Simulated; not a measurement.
Ac, 89 electrons, occupied as [Rn] 6d1 7s1 7p1 (not the ground configuration). Method: scalar-relativistic Kohn-Sham, LDA (Slater exchange, Perdew-Wang correlation), spin-polarised, spherical densities, finite nucleus; open shells are filled with parallel spins first (spin-orbit coupling, left out, can overturn this in heavy ions); Fermi nuclear charge, rms radius 5.6697 fm; computed with a radial shooting solver on a logarithmic mesh with Libxc functionals.

Normalised radial functions P(r) = r R(r), r in bohr:

| r | 6p down | 7s down | 6d down |
|---|---|---|---|
| 0.0006673 | 0.0009 | 0.0153 | 0.0000 |
| 0.0007831 | 0.0012 | 0.0171 | 0.0000 |
| 0.0009264 | 0.0016 | 0.0191 | 0.0000 |
| 0.001096 | 0.0021 | 0.0213 | 0.0000 |
| 0.001286 | 0.0027 | 0.0236 | 0.0000 |
| 0.001521 | 0.0035 | 0.0261 | 0.0000 |
| 0.0018 | 0.0046 | 0.0288 | 0.0000 |
| 0.002112 | 0.0060 | 0.0313 | 0.0000 |
| 0.002498 | 0.0078 | 0.0340 | 0.0001 |
| 0.002955 | 0.0102 | 0.0366 | 0.0001 |
| 0.003468 | 0.0131 | 0.0388 | 0.0002 |
| 0.004102 | 0.0169 | 0.0407 | 0.0002 |
| 0.004814 | 0.0216 | 0.0419 | 0.0004 |
| 0.005695 | 0.0278 | 0.0422 | 0.0006 |
| 0.006736 | 0.0356 | 0.0412 | 0.0009 |
| 0.007905 | 0.0446 | 0.0386 | 0.0013 |
| 0.009352 | 0.0561 | 0.0339 | 0.0020 |
| 0.01106 | 0.0696 | 0.0268 | 0.0031 |
| 0.01298 | 0.0843 | 0.0175 | 0.0046 |
| 0.01536 | 0.1012 | 0.0051 | 0.0069 |
| 0.01817 | 0.1186 | -0.0095 | 0.0102 |
| 0.02132 | 0.1341 | -0.0249 | 0.0148 |
| 0.02522 | 0.1469 | -0.0409 | 0.0214 |
| 0.02983 | 0.1525 | -0.0545 | 0.0304 |
| 0.03501 | 0.1475 | -0.0625 | 0.0414 |
| 0.04141 | 0.1271 | -0.0625 | 0.0559 |
| 0.04899 | 0.0880 | -0.0513 | 0.0728 |
| 0.05749 | 0.0327 | -0.0291 | 0.0899 |
| 0.068 | -0.0403 | 0.0044 | 0.1066 |
| 0.08044 | -0.1179 | 0.0426 | 0.1179 |
| 0.0944 | -0.1797 | 0.0740 | 0.1188 |
| 0.1117 | -0.2106 | 0.0897 | 0.1041 |
| 0.131 | -0.1892 | 0.0785 | 0.0714 |
| 0.155 | -0.1049 | 0.0362 | 0.0175 |
| 0.1834 | 0.0304 | -0.0281 | -0.0498 |
| 0.2152 | 0.1717 | -0.0890 | -0.1133 |
| 0.2546 | 0.2783 | -0.1241 | -0.1600 |
| 0.3011 | 0.2883 | -0.1064 | -0.1666 |
| 0.3534 | 0.1841 | -0.0379 | -0.1248 |
| 0.418 | -0.0222 | 0.0645 | -0.0337 |
| 0.4945 | -0.2563 | 0.1530 | 0.0851 |
| 0.5803 | -0.4157 | 0.1808 | 0.1927 |
| 0.6865 | -0.4364 | 0.1266 | 0.2630 |
| 0.812 | -0.2774 | -0.0003 | 0.2614 |
| 0.9529 | 0.0058 | -0.1439 | 0.1845 |
| 1.127 | 0.3541 | -0.2566 | 0.0377 |
| 1.333 | 0.6515 | -0.2787 | -0.1468 |
| 1.565 | 0.8162 | -0.1977 | -0.3228 |
| 1.851 | 0.8384 | -0.0245 | -0.4748 |
| 2.19 | 0.7303 | 0.1899 | -0.5697 |
| 2.57 | 0.5583 | 0.3781 | -0.5988 |
| 3.04 | 0.3661 | 0.5125 | -0.5709 |
| 3.567 | 0.2139 | 0.5606 | -0.5039 |
| 4.22 | 0.1048 | 0.5321 | -0.4111 |
| 4.992 | 0.0434 | 0.4452 | -0.3124 |
| 5.858 | 0.0157 | 0.3362 | -0.2245 |
| 6.929 | 0.0044 | 0.2221 | -0.1466 |
| 8.197 | 0.0009 | 0.1284 | -0.0871 |
| 9.619 | 0.0002 | 0.0662 | -0.0478 |
| 11.38 | 0.0000 | 0.0278 | -0.0223 |
| 13.46 | 0.0000 | 0.0095 | -0.0089 |
| 15.8 | 0.0000 | 0.0028 | -0.0031 |
| 18.69 | 0.0000 | 0.0006 | -0.0008 |

6p down: eigenvalue -21.147 eV, 4 radial nodes at r = 0.0622, 0.177, 0.411, 0.950 bohr, <r> = 1.96 bohr, 90 % of the charge inside 2.83 bohr. 7s down (empty): eigenvalue -4.033 eV, 6 radial nodes at r = 0.0163, 0.0666, 0.171, 0.377, 0.812, 1.89 bohr, <r> = 4.26 bohr, 90 % of the charge inside 6.26 bohr. 6d down (empty): eigenvalue -2.637 eV, 3 radial nodes at r = 0.162, 0.439, 1.17 bohr, <r> = 3.36 bohr, 90 % of the charge inside 5.27 bohr.

Run time: the calculation behind this needed 0.33 s on one thread (processor not recorded).
